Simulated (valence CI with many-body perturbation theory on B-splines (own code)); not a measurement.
## Ra¹⁶⁺: what the settings do

Calculated by valence CI with perturbative core correlation (CI+MBPT): four valence electrons over a frozen Dirac-Fock core [Xe] 4f14, a basis of 6 s, 6 p, 5 d, 5 f, 1 g functions for each j, with the one-electron correlation potential Σ1 (screened to all orders), the two-electron term Σ2, the three-electron term Σ3, Breit, model QED; selected single and double excitations, second order for the rest, scaled by the run's own slope (own B-spline code, finite nucleus).

No measured spectrum was set against this ion. As an estimate, terms of the open shell hold to 2 to 4 % of their energy, and close levels can change places. Only levels of the ground parity were solved; by the run's estimate the other parity begins above the list, which can be wrong where configurations are misplaced.

The reference run has the lowest level (5d3/2^4) J=0 and an ionisation energy of 357.495 eV. Its largest variational space holds 9600 state functions.

Levels are named by their leading jj configuration (3d3/2^4 stands for four electrons in 3d with j = 3/2), which in mixed levels can hold well under half, so a name can repeat and another be missing. Letters in brackets count levels of one name in rising energy.

Changed runs:
A. scale of Σ1 1 → 0.9; core polarisation of operators on → off
B. core polarisation of operators on → off; natural orbitals for correlation on → off
C. cutoff of virtual states (hartree) 15488 → 660
D. box radius (bohr) 11.085 → 1.56 (bad on purpose)

Excitation energies of the reference run in cm⁻¹, and shifts in cm⁻¹:

| Level | Reference | A | B | C | D |
| --- | --- | --- | --- | --- | --- |
| (5d3/2^3 5d5/2) J=1 | 42012 | -107 | -360 | -26 |  |
| (5d3/2^3 5d5/2) J=2 | 60635 | -127 | -185 | -30 |  |
| (5d3/2^3 5d5/2) J=4 | 62524 | -110 | +83 | -25 |  |
| (5d3/2^3 5d5/2) J=3 | 67204 | -123 | +6.2 | -29 |  |
| (5d3/2^2 5d5/2^2) J=0 | 99678 | -210 | -259 | -50 |  |
| (5d3/2^2 5d5/2^2) J=2 [a] | 103973 | -196 | +74 | -47 |  |
| (5d3/2^2 5d5/2^2) J=4 [a] | 104067 | -217 | -257 | -51 |  |
| (5d3/2^2 5d5/2^2) J=3 [a] | 106503 | -211 | -127 | -50 |  |
| (5d3/2^2 5d5/2^2) J=5 | 114380 | -215 | +19 | -50 |  |
| (5d3/2^2 5d5/2^2) J=1 | 118287 | -219 | +134 | -52 |  |
| (5d3/2^2 5d5/2^2) J=6 | 120109 | -218 | +119 | -50 |  |
| (5d3/2^2 5d5/2^2) J=3 [b] | 126350 | -212 | +345 | -50 |  |
| Ionisation energy (eV) | 357.495 | -0.208 | -0.072 | -0.028 | -12.967 |

A blank means that the level has no clear partner in that run.

Run times: 5 timed runs behind this needed 40 to 60 s of wall time each (median 55 s), on one thread of Arm Neoverse V1. The hosts were shared, so the times are rough.
